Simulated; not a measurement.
Species: WO, charge 0, triplet. WO (SMILES [O]=[W], triplet).
B3LYP-D3(BJ)/def2-TZVP minimum from the program:
```xyz
2

W      0.0000     0.0000    -0.1621
O      0.0000     0.0000     1.4990
```
Charge 0, spin multiplicity 3.

Total energies in def2-QZVPP, 12 correlated electrons, 5 frozen orbitals. UHF or UKS for unpaired electrons; spin-orbit terms are left out. Correlated methods leave the cores frozen (noble-gas shells, and filled d and f shells in the p block). Past Kr the def2 sets carry scalar-relativistic core potentials. The UHF reference of OW ([O]=[W], triplet) is spin-contaminated (<S^2> up to 0.50 over the pure value in the sets run). The determinant of OW ([O]=[W], triplet) is a saddle point of the SCF energy; a lower one exists, but the HF energies of the two agree to the digits shown.

```json
[
 {"method": "HF", "program": "unnamed code", "energy (Eh)": "-141.25581", "minus CCSDT(Q) (mEh)": "449.34"},
 {"method": "MP2", "program": "unnamed code", "energy (Eh)": "-141.67851", "minus CCSDT(Q) (mEh)": "26.64"},
 {"method": "CCSD", "program": "unnamed code", "energy (Eh)": "-141.67217", "minus CCSDT(Q) (mEh)": "32.98"},
 {"method": "CCSD(T)", "program": "unnamed code", "energy (Eh)": "-141.70242", "minus CCSDT(Q) (mEh)": "2.73"},
 {"method": "CCSDT(Q)", "program": "unnamed code", "energy (Eh)": "-141.70515", "minus CCSDT(Q) (mEh)": "0.00"}
]
```

Rough core times of the program's runs on a shared machine: CCSD(T) 3 min, CCSDT(Q) 90 min.
